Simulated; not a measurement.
C10H24N2O2W, relaxed as a singlet with RKS PBE-D4/def2-SVP, starting from the GFN2-xTB geometry. Force threshold 0.03 eV/Å.

In the def2 sets W takes a core potential; there is no spin–orbit coupling. Another isomer (singlet) lies 0.32 eV lower at PBE0-D4/def2-TZVP; other spin states weren't run for this one.

Start:

```xyz
39

C    -0.991    1.736   -1.396
C    -2.349    1.965   -2.091
C     0.102    1.571   -2.470
C    -0.662    2.955   -0.510
C     1.997   -1.297    0.471
C     2.338    0.163    0.839
C     2.244   -1.528   -1.035
C     2.866   -2.261    1.297
C    -2.304   -3.005    0.525
C    -1.419    0.801    2.949
N    -1.063    0.571   -0.589
N     0.608   -1.493    0.713
O    -2.012   -2.302   -0.634
O    -1.751   -0.296    2.153
W    -1.072   -0.905    0.401
H    -3.130    2.080   -1.343
H    -2.319    2.856   -2.713
H    -2.587    1.103   -2.710
H     0.099    2.417   -3.153
H     1.078    1.497   -1.997
H    -0.084    0.656   -3.030
H    -1.463    3.115    0.208
H     0.261    2.773    0.037
H    -0.549    3.848   -1.119
H     2.284    0.291    1.919
H     3.332    0.439    0.497
H     1.583    0.802    0.375
H     3.241   -1.207   -1.327
H     2.129   -2.584   -1.267
H     1.486   -0.967   -1.588
H     2.677   -2.113    2.358
H     2.624   -3.290    1.044
H     3.920   -2.086    1.098
H    -1.800   -2.513    1.421
H    -1.926   -4.041    0.456
H    -3.397   -3.041    0.700
H    -0.394    0.691    3.343
H    -2.118    0.860    3.797
H    -1.482    1.737    2.369
```

```
step  energy (eV)  largest force component (eV/Å)  SCF passes
   1  -19631.1020                           1.382          27
   2  -19631.5308                           0.428          28
   3  -19631.6813                           0.423          29
   4  -19631.7596                           0.388          29
   5  -19631.8341                           0.683          30
   6  -19631.8764                           0.985          30
   7  -19631.9368                           0.359          28
   8  -19631.9469                           0.545          29
   9  -19631.9811                           0.107          24
  10  -19631.9885                           0.055          23
  11  -19631.9931                           0.203          23
  14  -19631.9992                           0.073          23
  17  -19632.0016                           0.062          23
  20  -19632.0041                           0.069          24
  23  -19632.0088                           0.151          23
  26  -19632.0156                           0.123          22
  29  -19632.0209                           0.058          24
  32  -19632.0228                           0.056          23
  35  -19632.0241                           0.050          22
  38  -19632.0252                           0.058          23
  41  -19632.0263                           0.062          24
  44  -19632.0270                           0.061          22
  47  -19632.0272                           0.011          24
```

Force components are those of the run's own axes.

End:

```xyz
39

C    -1.1275    1.7263   -1.2740
C    -2.5112    2.1360   -1.8229
C    -0.2695    1.1318   -2.4102
C    -0.4193    2.9538   -0.6619
C     2.0312   -1.2076    0.5525
C     2.6134    0.2210    0.5227
C     2.2611   -1.9019   -0.8070
C     2.7017   -2.0221    1.6798
C    -2.0108   -3.2645   -0.4722
C    -1.5482    1.2184    3.3164
N    -1.3225    0.7344   -0.2448
N     0.6142   -1.1477    0.8161
O    -2.1559   -2.1071    0.3080
O    -1.5020   -0.0055    2.6297
W    -1.0821   -0.6266    0.8694
H    -3.1433    2.5452   -1.0099
H    -2.4109    2.9079   -2.6135
H    -3.0321    1.2574   -2.2526
H    -0.1298    1.8690   -3.2270
H     0.7293    0.8374   -2.0321
H    -0.7574    0.2300   -2.8315
H    -1.0268    3.3789    0.1622
H     0.5680    2.6665   -0.2487
H    -0.2654    3.7440   -1.4250
H     2.4212    0.7370    1.4847
H     3.7088    0.1978    0.3497
H     2.1457    0.8161   -0.2863
H     3.3440   -1.9773   -1.0354
H     1.8354   -2.9254   -0.7951
H     1.7685   -1.3338   -1.6211
H     2.5302   -1.5371    2.6612
H     2.2754   -3.0441    1.7235
H     3.7955   -2.1035    1.5130
H    -1.0067   -3.7292   -0.3385
H    -2.1484   -3.0372   -1.5541
H    -2.7834   -4.0078   -0.1766
H    -0.5398    1.5018    3.6959
H    -2.2302    1.1254    4.1899
H    -1.9206    2.0427    2.6657
```

Bonds lost: C9–W15 (atoms count from 1).

The force fell under the threshold at step 13, but the optimiser went on and released 0.030 eV more. No frequencies were taken in this run, so the end may be a saddle point.

Run time 4.2 min (2 threads of AMD EPYC 7R13 on a shared host and a share (18 GiB) of an NVIDIA H100 80GB HBM3), peak host memory 1 GiB.
